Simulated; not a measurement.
**Nudged elastic band run: CH6ClNZn**

Input:

```yaml
crystal:
  periodic: [false, false, false]
  atoms:
    - { symbol: Zn, position_ang: [-0.145222, -0.457637, -0.151557] }
    - { symbol: "N", position_ang: [-0.766284, 1.177271, -0.862472] }
    - { symbol: C, position_ang: [0.542674, -2.139989, 0.633384] }
    - { symbol: H, position_ang: [0.010736, 2.565408, -0.032945] }
    - { symbol: Cl, position_ang: [0.620822, 3.553581, 0.621197] }
    - { symbol: H, position_ang: [-0.55735, 1.351202, -1.82792] }
    - { symbol: H, position_ang: [-1.743912, 1.370083, -0.748042] }
    - { symbol: H, position_ang: [1.038084, -2.749921, -0.113825] }
    - { symbol: H, position_ang: [1.259133, -1.937758, 1.421249] }
    - { symbol: H, position_ang: [-0.25878, -2.732138, 1.060928] }
basis:
  gaussian: { orbitals: def2-mTZVP }
hamiltonian:
  xc: hf
neb:
  order_check: false
  images: 5
  f_tol: 0.05
  max_iterations: 60
  final_atoms:
    - { symbol: Zn, position_ang: [0.51844244, 0.32277283, 0.56019416] }
    - { symbol: "N", position_ang: [-0.85372396, 1.20059985, -0.9563184] }
    - { symbol: C, position_ang: [0.56123233, -1.6843599, 0.64641824] }
    - { symbol: H, position_ang: [-0.75971928, 2.19418364, -0.8502082] }
    - { symbol: Cl, position_ang: [1.27317438, 2.27044759, 1.34671132] }
    - { symbol: H, position_ang: [-0.62614753, 0.97520195, -1.90762946] }
    - { symbol: H, position_ang: [-1.82317083, 0.97232253, -0.83086847] }
    - { symbol: H, position_ang: [0.87363844, -2.12118197, -0.29764748] }
    - { symbol: H, position_ang: [1.25132207, -2.03218532, 1.40725904] }
    - { symbol: H, position_ang: [-0.41514705, -2.09769919, 0.88208626] }
  initial_path:
    images:
      - { positions_ang: [[-0.145222, -0.457637, -0.151557], [-0.766284, 1.177271, -0.862472], [0.542674, -2.139989, 0.633384], [0.010736, 2.565408, -0.032945], [0.620822, 3.553581, 0.621197], [-0.55735, 1.351202, -1.82792], [-1.743912, 1.370083, -0.748042], [1.038084, -2.749921, -0.113825], [1.259133, -1.937758, 1.421249], [-0.25878, -2.732138, 1.060928]] }
      - { positions_ang: [[-0.0254761, -0.32107373, -0.00131549], [-0.82670766, 1.22244369, -0.9327396], [0.57412286, -2.07920335, 0.66926633], [-0.08790283, 2.45144149, -0.14183505], [0.70912797, 3.16900573, 0.72676471], [-0.60889164, 1.40012033, -1.89818321], [-1.80467239, 1.42380133, -0.81381039], [1.03276504, -2.64967923, -0.12394373], [1.29757439, -1.97051508, 1.45750867], [-0.26003864, -2.64623917, 1.05828476]] }
      - { positions_ang: [[0.09426981, -0.18451046, 0.14892602], [-0.88713132, 1.26761637, -1.0030072], [0.60557171, -2.01841769, 0.70514867], [-0.18654166, 2.33747498, -0.2507251], [0.79743395, 2.78443046, 0.83233243], [-0.66043328, 1.44903865, -1.96844642], [-1.86543278, 1.47751965, -0.87957879], [1.02744608, -2.54943747, -0.13406247], [1.33601578, -2.00327216, 1.49376835], [-0.26129729, -2.56034034, 1.05564152]] }
      - { positions_ang: [[0.21401571, -0.04794718, 0.29916752], [-0.94755498, 1.31278906, -1.0732748], [0.63702057, -1.95763204, 0.741031], [-0.28518049, 2.22350848, -0.35961515], [0.88573992, 2.39985519, 0.93790014], [-0.71197492, 1.49795698, -2.03870964], [-1.92619317, 1.53123798, -0.94534718], [1.02212712, -2.4491957, -0.1441812], [1.37445717, -2.03602925, 1.53002802], [-0.26255593, -2.47444151, 1.05299829]] }
      - { positions_ang: [[0.31549128, 0.07562615, 0.3861764], [-0.91627798, 1.27539265, -1.03428934], [0.61175782, -1.86654133, 0.70949341], [-0.44336009, 2.21373353, -0.52314617], [1.01488474, 2.35671932, 1.07417053], [-0.68336579, 1.3237053, -1.99501624], [-1.89185239, 1.34493283, -0.90718761], [0.97263089, -2.33985779, -0.19533663], [1.33341214, -2.03474794, 1.48910503], [-0.31341963, -2.34886074, 0.99602761]] }
      - { positions_ang: [[0.41696686, 0.19919949, 0.47318528], [-0.88500097, 1.23799625, -0.99530387], [0.58649508, -1.77545061, 0.67795583], [-0.60153968, 2.20395859, -0.68667719], [1.14402956, 2.31358345, 1.21044093], [-0.65475666, 1.14945363, -1.95132285], [-1.85751161, 1.15862768, -0.86902804], [0.92313467, -2.23051988, -0.24649205], [1.2923671, -2.03346663, 1.44818204], [-0.36428334, -2.22327997, 0.93905693]] }
      - { positions_ang: [[0.51844244, 0.32277283, 0.56019416], [-0.85372396, 1.20059985, -0.9563184], [0.56123233, -1.6843599, 0.64641824], [-0.75971928, 2.19418364, -0.8502082], [1.27317438, 2.27044759, 1.34671132], [-0.62614753, 0.97520195, -1.90762946], [-1.82317083, 0.97232253, -0.83086847], [0.87363844, -2.12118197, -0.29764748], [1.25132207, -2.03218532, 1.40725904], [-0.41514705, -2.09769919, 0.88208626]] }
```

Run as:

```bash
$ dft run input.yaml --threads 2 --pin off --max-ram 3072MiB --backend cpu --events-out ev --progress --plain --runs-dir out
```

Output, in part (warnings, iteration lines, the closing report on the highest movable image, with atoms numbered from 0):

```
NEB end point (image 0): max|allowed force component| = 2.043e-2 eV/Å (the criterion of neb.relax_end_points is 1.000e-2)
NEB end point (image 6): max|allowed force component| = 2.342e-2 eV/Å (the criterion of neb.relax_end_points is 1.000e-2)
NEB iter   1: max|band force component| = 3.470e0 eV/Å  barrier→ = 0.3400 eV  barrier← = 2.4508 eV  Δτ_max = 0.1610 Å  (270 SCF iters)
NEB iter   2: max|band force component| = 1.577e0 eV/Å  barrier→ = 0.0430 eV  barrier← = 2.1538 eV  Δτ_max = 0.1849 Å  (190 SCF iters)
NEB iter   3: max|band force component| = 5.587e0 eV/Å  barrier→ = 0.0274 eV  barrier← = 2.1382 eV  Δτ_max = 0.0926 Å  (189 SCF iters)
NEB iter   4: max|band force component| = 1.290e0 eV/Å  barrier→ = 0.0199 eV  barrier← = 2.1307 eV  Δτ_max = 0.1823 Å  (191 SCF iters)
NEB iter   5: max|band force component| = 5.041e-1 eV/Å  barrier→ = 0.0175 eV  barrier← = 2.1283 eV  Δτ_max = 0.0431 Å  (195 SCF iters)
NEB iter   6: max|band force component| = 2.365e-1 eV/Å  barrier→ = 0.0166 eV  barrier← = 2.1274 eV  CI = image 1  Δτ_max = 0.0296 Å  (197 SCF iters)
NEB iter   7: max|band force component| = 1.658e-1 eV/Å  barrier→ = 0.0184 eV  barrier← = 2.1292 eV  CI = image 1  Δτ_max = 0.0671 Å  (195 SCF iters)
NEB iter   8: max|band force component| = 4.904e-2 eV/Å  barrier→ = 0.0168 eV  barrier← = 2.1276 eV  CI = image 1  Δτ_max = 0.0625 Å  (195 SCF iters)
NEB iter   9: max|band force component| = 1.213e-1 eV/Å  barrier→ = 0.0150 eV  barrier← = 2.1258 eV  CI = image 1  Δτ_max = 0.0313 Å  (40 SCF iters)
NEB iter  10: max|band force component| = 1.329e-1 eV/Å  barrier→ = 0.0146 eV  barrier← = 2.1254 eV  CI = image 1  Δτ_max = 0.0626 Å  (197 SCF iters)
NEB iter  11: max|band force component| = 1.124e-1 eV/Å  barrier→ = 0.0143 eV  barrier← = 2.1252 eV  CI = image 1  Δτ_max = 0.0608 Å  (197 SCF iters)
NEB iter  12: max|band force component| = 3.825e-2 eV/Å  barrier→ = 0.0144 eV  barrier← = 2.1252 eV  CI = image 1  Δτ_max = 0.0000 Å  (516 SCF iters)
Total energy: -63488.12387428 eV, -2333.1455185839 hartree
Atom 0 at    -0.122111    -0.403220    -0.127269 Å, force    -0.000744    -0.000081    -0.000846 eV/Å
Atom 1 at    -0.756407     1.236893    -0.852666 Å, force    -0.003042    -0.005623    -0.003133 eV/Å
Atom 2 at     0.549757    -2.098012     0.640398 Å, force    -0.000642     0.001490    -0.000641 eV/Å
Atom 3 at    -0.059591     2.384525    -0.106731 Å, force     0.006631     0.009551     0.007825 eV/Å
Atom 4 at     0.627529     3.362685     0.631852 Å, force    -0.004771    -0.006777    -0.005393 eV/Å
Atom 5 at    -0.551512     1.397422    -1.821985 Å, force     0.000999     0.000288     0.000852 eV/Å
Atom 6 at    -1.737806     1.415959    -0.742490 Å, force     0.001149     0.000601     0.001060 eV/Å
Atom 7 at     1.040089    -2.703910    -0.113011 Å, force     0.000459    -0.000065    -0.000126 eV/Å
Atom 8 at     1.267304    -1.906299     1.429496 Å, force     0.000095     0.000514     0.000064 eV/Å
Atom 9 at    -0.257351    -2.685941     1.062402 Å, force    -0.000135     0.000103     0.000338 eV/Å
Dipole moment:    -0.504225    -0.985649    -0.537256 e Å
```

The run converged. The band force fell under the threshold earlier too, but the program's further tests of the path sent the band on. A vibrational analysis at the climbing image gives one clearly imaginary mode, 345i cm⁻¹: a first-order saddle point. The orbitals stay closed-shell, which can raise the energy where a bond breaks towards radicals; this wasn't checked here.

Final band (atoms are numbered from 1 in the order of the input):

```json
{"image": "0", "path coordinate (Å)": "0.00", "energy (kcal/mol)": "0.0", "H4–Cl5 (Å)": "1.33", "Zn1–Cl5 (Å)": "4.16", "N2–H4 (Å)": "1.79"}
{"image": "1", "path coordinate (Å)": "0.31", "energy (kcal/mol)": "0.3", "H4–Cl5 (Å)": "1.41", "Zn1–Cl5 (Å)": "3.91", "N2–H4 (Å)": "1.54"}
{"image": "2", "path coordinate (Å)": "0.89", "energy (kcal/mol)": "-11.3", "H4–Cl5 (Å)": "1.90", "Zn1–Cl5 (Å)": "3.64", "N2–H4 (Å)": "1.06"}
{"image": "3", "path coordinate (Å)": "1.47", "energy (kcal/mol)": "-20.2", "H4–Cl5 (Å)": "2.00", "Zn1–Cl5 (Å)": "3.08", "N2–H4 (Å)": "1.03"}
{"image": "4", "path coordinate (Å)": "2.04", "energy (kcal/mol)": "-38.2", "H4–Cl5 (Å)": "2.18", "Zn1–Cl5 (Å)": "2.50", "N2–H4 (Å)": "1.01"}
{"image": "5", "path coordinate (Å)": "2.62", "energy (kcal/mol)": "-47.6", "H4–Cl5 (Å)": "2.65", "Zn1–Cl5 (Å)": "2.26", "N2–H4 (Å)": "1.00"}
{"image": "6", "path coordinate (Å)": "3.19", "energy (kcal/mol)": "-48.7", "H4–Cl5 (Å)": "2.99", "Zn1–Cl5 (Å)": "2.23", "N2–H4 (Å)": "1.00"}
```

The run took 42 s on 2 threads of AMD EPYC 9R45 96-Core Processor (Zen 5), with other jobs on the host, peak memory 0.26 GiB.
